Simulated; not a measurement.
## Worked example: the barrier

An elementary step of CH13ClSi4, closed shell (CH₁₂Si₄ ([CH3][Si]([SiH3])([SiH3])[SiH3]) + HCl → CH₉ClSi₃ ([CH3][Si]([SiH3])([SiH3])[Cl]) + SiH₄; bonds formed: Si1–Cl7, Si2–H6; bonds broken: Si1–Si2, H6–Cl7). “Start” is the structure reached by relaxing down from the saddle towards the reactants; PBE0-D4/def2-TZVP structures. The saddle:

```
19
angstrom
Si -0.2542 -0.0537 -0.2657
Si 1.8584 -0.1827 1.3590
Si -0.1714 1.8733 -1.5746
Si -2.2078 -0.6640 0.8495
C 0.5682 -1.5285 -1.1182
H 0.4656 0.6786 1.1119
Cl -0.7685 2.0679 1.5206
H 2.8564 -0.0285 0.2778
H 1.6411 -1.5990 1.7288
H 2.1887 0.6494 2.5359
H -1.4742 2.5732 -1.5278
H 0.9513 2.7293 -1.1220
H 0.1063 1.4615 -2.9858
H -2.6585 -1.9823 0.3044
H -1.9170 -0.8446 2.2923
H -3.2645 0.3421 0.6046
H 0.6365 -2.4202 -0.4928
H -0.1042 -1.7655 -1.9527
H 1.5477 -1.3063 -1.5451
```

Basis: def2-TZVPP and def2-QZVPP; cores frozen in the correlated methods.

Energies in eV:

| quantity | saddle | start |
| --- | --- | --- |
| Hartree–Fock, triple zeta (X = 3) | -45188.95522 | -45190.88264 |
| Hartree–Fock, quadruple zeta (X = 4) | -45190.33728 | -45192.24594 |
| MP2 correlation, X = 3 | -25.07686 | -24.62553 |
| MP2 correlation, X = 4 | -27.01246 | -26.49860 |
| CCSD(T) correlation, X = 3 | -29.16149 | -28.81040 |

(1) Work out the barrier at the basis limit: extrapolate Hartree–Fock as E(X) = E∞ + A exp(−7.88 √X) and the MP2 correlation as E(X) = E∞ + B X^−2.97 (the exponents that Neese and Valeev fitted for def2-TZVPP and QZVPP), then add CCSD(T) − MP2 in triple zeta.

No T1 diagnostic of these runs exceeds 0.014.

Answers

(1) Each step is linear, so take the differences first (saddle − start): Hartree–Fock 1.92742 (X = 3) and 1.90866 (X = 4); MP2 correlation -0.45133 and -0.51386; CCSD(T) correlation -0.35109.
Two points give E∞ = E(4) + w [E(4) − E(3)], with w = 1/(exp(7.88 (2 − √3)) − 1) = 0.1377 for Hartree–Fock and w = 1/((4/3)^2.97 − 1) = 0.7407 for the correlation.
Hartree–Fock: 1.90866 + 0.1377 × (-0.01876) = 1.9061 eV.
MP2 correlation: -0.51386 + 0.7407 × (-0.06253) = -0.5602 eV.
CCSD(T) − MP2: -0.35109 − (-0.45133) = 0.1002 eV.
Sum: 1.9061 + (-0.5602) + 0.1002 = 1.4461 eV, or 33.35 kcal/mol. Plain CCSD(T) in triple zeta gives 1.5763 eV, so the larger basis shifts the result by -0.1302 eV.

Labels in which every atom is bracketed show which atoms are joined, not bond orders.

For scale, one of the runs: CCSD(T)/def2-TZVPP, 423 basis functions, launched by `dft run in.yaml --threads 4 --pin off --events-out ev --progress --plain --max-ram 66560MiB --backend cuda --devices 0, --max-vram 37GiB`. Hardware: 4 CPU threads of an AMD EPYC 7R13 and a share of one NVIDIA H100, shared host. Wall time 22 s; peak host memory 0.96 GiB.
